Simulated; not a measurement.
Q: The astatine anion At-, [Rn], held by a Watson sphere: a shell of charge +1 at radius R that stands for the Madelung well of a crystal (potential energy -1/R inside, -1/r outside, in hartree with lengths in bohr). Calculated with a radial shooting solver on a logarithmic mesh with Libxc functionals: scalar-relativistic Kohn-Sham, LDA (Slater exchange, Perdew-Wang correlation), spin-polarised, spherical densities, point nucleus. Response by self-consistent Sternheimer equations with the Hartree and adiabatic LDA kernel, the relativistic mass of each level held fixed and spin-orbit coupling left out. The sphere does not respond.

| R (bohr) | e(5d) (eV) | e(6s) (eV) | e(6p) (eV) | <r> 6p (bohr) | sum of <r^2> (bohr^2) | X-ray form factor at sin(theta)/lambda = 0.1 1/angstrom | alpha (bohr^3) |
|---|---|---|---|---|---|---|---|
| 2.74 | -39.174 | -19.740 | -7.287 | 2.645 | 84.94 | 80.739 | 44.87 |
| 4.15 | -37.959 | -18.222 | -5.993 | 2.780 | 90.72 | 80.543 | 62.39 |
| 4.31 | -37.834 | -18.080 | -5.850 | 2.789 | 91.18 | 80.530 | 64.35 |
| 5.46 | -37.002 | -17.181 | -4.934 | 2.836 | 93.54 | 80.476 | 76.80 |
| 5.59 | -36.916 | -17.092 | -4.843 | 2.839 | 93.73 | 80.473 | 77.99 |
| 5.62 | -36.897 | -17.072 | -4.823 | 2.840 | 93.77 | 80.472 | 78.26 |

Estimate the row for R = 4.63 bohr.

A: e(5d) (eV) -37.590; e(6s) (eV) -17.808; e(6p) (eV) -5.575; <r> 6p (bohr) 2.806; sum of <r^2> (bohr^2) 91.99; X-ray form factor at sin(theta)/lambda = 0.1 1/angstrom 80.510; alpha (bohr^3) 68.14.

Timing: 7 timed runs behind this took 0.46 to 0.47 s of wall time each (median 0.47 s), on one thread of Arm Neoverse V2. The hosts were shared with other jobs, which can slow a run.
